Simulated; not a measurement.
Polarisabilities and homonuclear dispersion coefficients (atomic units). Level of theory: non-relativistic Kohn-Sham, LDA (Slater exchange, Perdew-Wang correlation), spin-polarised, spherical densities, point nucleus; open shells are filled with parallel spins first (spin-orbit coupling, left out, can overturn this in heavy ions) (a radial shooting solver on a logarithmic mesh with Libxc functionals). Response by self-consistent Sternheimer equations with the Hartree and adiabatic LDA kernel. For heavy and open-shell atoms this level of theory can miss by tens of per cent. "Uncoupled" leaves out the induced potential. Quadrupole and octupole values are given only where no p, d or f shell is open. The Sternheimer factor gamma scales a distant field gradient at the nucleus by 1 - gamma.

species      configuration  alpha1 (bohr^3)  alpha1, uncoupled  alpha2 (bohr^5)  alpha3 (bohr^7)     C6      C8  Sternheimer gamma  recommended alpha1
Kr2+     [Ar] 3d10 4s2 4p4            7.553              12.04                -                -  37.45       -                  -                   -
S2+           [Ne] 3s2 3p2            7.279              12.14                -                -  26.24       -                  -                   -
Si            [Ne] 3s2 3p2            41.85              62.18                -                -  342.7       -                  -        37.3 +/- 0.7
O3+           [He] 2s2 2p1            1.343              2.236                -                -  1.243       -                  -                   -
Ca                [Ar] 4s2            148.6              277.5             3307            72690   1991  221800               4.09         160.8 +/- 4
Cu           [Ar] 3d10 4s1            41.52              62.10            387.9             6428  266.8   12670              -9.82        46.5 +/- 0.5
Sn       [Kr] 4d10 5s2 5p2            59.74              91.67                -                -  657.8       -                  -            53 +/- 6
Ti2+              [Ar] 3d2            5.152              6.453                -                -  15.46       -                  -                   -

Recommended values: Schwerdtfeger and Nagle, table of static dipole polarisabilities (2023 update), measured or computed.

Beside tabulated values, note that relativity, absent from the non-relativistic runs, is large for the heavy elements.

Cost: 8 timed runs behind this took 0.19 to 1.1 s of wall time each (median 0.47 s), on one thread (processor not recorded).
